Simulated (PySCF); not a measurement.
silylarsine (H₅AsSi), singlet, geometry from GFN2-xTB, with bond 4-1 at 1.25 times its length.

The PySCF input:
```python
from pyscf import gto, scf, dft

mol = gto.M(
    atom='''
Si   -1.49296222    0.17053097    0.31614310
As    0.75371282   -0.07592101   -0.21903957
H    -2.29367511   -0.77990177   -0.46688108
H    -2.05052323    1.86406829   -0.12193731
H    -1.81909019   -0.04494677    1.73089424
H     0.88634284   -1.32044560    0.60966261
H     1.19438155    0.73789324    0.96294779
''',
    basis='3-21g',
    verbose=5,
)

mf = dft.RKS(mol)
mf.xc = 'pbe0'
mf.kernel()
mo_i, mo_e, stable_i, stable_e = mf.stability(internal=True, external=True, return_status=True, nroots=6, tol=1e-6)
print('internally stable:', stable_i, ' externally stable:', stable_e)
if not stable_e:
    umf = mf.to_uhf() if not hasattr(mf, 'xc') else mf.to_uks()
    umf.scf_summary = {}
    umf.kernel(umf.make_rdm1(mo_e, umf.mo_occ))
```

What total energy does PBE0/3-21G run with PySCF give?

-2515.5990 Eh

Predict the dipole moment from PBE0/3-21G.

1.01 D

What is the computed HOMO energy (PBE0/3-21G)?

-7.55 eV

What HOMO-LUMO gap does PBE0/3-21G give?

7.75 eV

What Mulliken (on the basis functions themselves) charges in atom order does PBE0/3-21G give?

Si1 0.27, As2 -0.05, H3 -0.07, H4 -0.04, H5 -0.07, H6 -0.02, H7 -0.01

Roughly what does it cost on one core?

about 60 core-seconds (a rough figure).
